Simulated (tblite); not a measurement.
Compound: C7H12P2.
Numbering: `[CH:1]#[C:2][P:3](/[CH:4]=[CH:5]\[PH2:6])[CH2:7][CH2:8][CH3:9]` (hydrogens: H10 on C1; H11 on C4; H12 on C5; H13, H14 on P6; H15, H16 on C7; H17, H18 on C8; H19, H20, H21 on C9)

Cartesian coordinates in Å at the GFN2-xTB level; atoms count from 1:
```xyz
21
C7H12P2 angstrom
C      0.6211    3.3104   -0.5898
C      0.7863    2.1850   -0.1990
P      1.0954    0.6006    0.5204
C      1.9606   -0.1298   -0.9057
C      2.3489   -1.4028   -0.9178
P      1.9460   -2.5989    0.3825
C     -0.5907   -0.1429    0.2076
C     -1.6278    0.4483    1.1552
C     -3.0134   -0.1320    0.8997
H      0.4564    4.2755   -0.9730
H      2.2101    0.5386   -1.7213
H      2.8479   -1.8242   -1.7842
H      3.2291   -3.1401    0.4558
H      2.1627   -1.7281    1.4493
H     -0.8728    0.0322   -0.8350
H     -0.5034   -1.2238    0.3644
H     -1.6548    1.5339    1.0244
H     -1.3302    0.2471    2.1875
H     -3.7389    0.2959    1.5877
H     -3.0049   -1.2115    1.0356
H     -3.3366    0.0835   -0.1168
```

Computed with GFN2-xTB (tblite): harmonic, unscaled wavenumbers at the GFN2-xTB geometry, gas phase. Errors from tens to a few hundred cm⁻¹ against measured bands are possible. Modes of hydrogen on phosphorus can be 10 to 20 % off. One conformer, not necessarily the lowest.

Harmonic wavenumbers (cm⁻¹): 44.2, 59.8, 74.2, 87.1, 105.6, 130.3, 154.8, 191.2, 233.3, 234.5, 306.4, 326.7, 364.9, 391.1, 472.5, 641.2, 657.6, 660.8, 673.6, 692.8, 744.6, 755.9, 764.5, 855.7, 859.9, 868.6, 880.8, 945.6, 1015.8, 1081.5, 1105.7, 1113.0, 1130.9, 1211.4, 1213.0, 1254.6, 1269.2, 1338.6, 1415.1, 1435.2, 1490.8, 1502.4, 1504.2, 1600.0, 2193.4, 2252.4, 2321.2, 2921.0, 2935.5, 2957.5, 2972.3, 3004.2, 3021.5, 3028.4, 3031.8, 3037.3, 3364.4.

A = 1316, B = 785.5, C = 533.2 MHz; mass 158.041 u (most abundant isotopes); point group C1, symmetry number 1.

Q: What is the zero-point energy?

A: Half the sum of the wavenumbers: 35450 cm⁻¹ = 101.36 kcal/mol.

Q: Give the ideal-gas entropy at 298.15 K and 1 bar in the rigid-rotor, harmonic-oscillator model (classical rotation).

A: Translation 41.11, rotation 30.75, vibration 41.41: S = 113.3 cal/(mol K).

Q: And Cp and H(298.15 K) − H(0)?

A: Cp = 46.76 cal/(mol K), of which vibrations give 38.81 (their classical limit is 57 R = 113.3); H(298.15 K) − H(0) = 8.63 kcal/mol without the zero-point energy, 6.26 from vibrations.

Q: Blend soft modes into free rotors: weight 1/[1 + (100 cm⁻¹/ν̃)⁴] for the oscillator and the rest for a rotor with moment μB/(μ + B), μ = h/(8π²ν), B = 10⁻⁴⁴ kg m². What vibrational entropy results?

A: 37.61 cal/(mol K) in place of 41.41, which changes −T·S at 298.15 K by +1.13 kcal/mol.

Q: What must be added to the electronic energy to get the Gibbs energy at 298.15 K and 1 bar?

A: ZPE + [H(298.15 K) − H(0)] − T·S = 101.36 + 8.63 − 33.77 = 76.22 kcal/mol.

Q: Which modes carry the vibrational entropy at 298.15 K?

A: 44.2 cm⁻¹: 5.06; 59.8 cm⁻¹: 4.46; 74.2 cm⁻¹: 4.04; 87.1 cm⁻¹: 3.72; 105.6 cm⁻¹: 3.35; 130.3 cm⁻¹: 2.94 cal/(mol K); the other 51 give 17.84 together.

Q: How do the functions run with temperature in this model?

A: 
| T (K) | S (cal/(mol K)) | Cp (cal/(mol K)) | H − H(0) (kcal/mol) | G − H(0) (kcal/mol) | ln q(vib) |
| --- | --- | --- | --- | --- | --- |
| 100 | 76.7 | 24.1 | 1.60 | -6.07 | 2.76 |
| 200 | 97.0 | 35.6 | 4.59 | -14.80 | 6.68 |
| 300 | 113.6 | 47.0 | 8.72 | -25.35 | 10.33 |
| 500 | 142.3 | 66.1 | 20.13 | -51.01 | 17.11 |
| 800 | 177.7 | 84.3 | 42.93 | -99.21 | 26.30 |
| 1000 | 197.4 | 92.4 | 60.64 | -136.75 | 31.82 |

q(vib) and H(0) count from the zero-point level.

Hindered rotation and anharmonicity are outside this model. Other conformers, if any are populated, would add a mixing term that is left out. The structure is chiral; the term R ln 2 for an equal mix with its mirror image is left out.

Hardware: one thread, AMD EPYC 7R43 (x86_64), no GPU, on a shared host. Cost: 1.3 s. This covers the Hessian and the dipole derivatives.
